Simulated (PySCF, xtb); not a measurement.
CH7AlO2Si, SMILES C[SiH2][Al]([OH])[OH].

xtb with GFN2-xTB at its own geometry gives an orbital gap of 4.00 eV and a dipole moment of 0.94 D.

The structure is a stationary point at PBE0-D3(BJ)/def2-SVP. The structure was generated by enumeration; whether it is a known compound was not checked. One conformer was computed; it need not be the lowest.

Task: What does HF/def2-TZVP run with PySCF give? (An estimate is asked for; the answer gives what the named calculation found.)

Result: gap 12.47 eV (levels -10.24 and 2.23 eV), dipole 2.38 D.
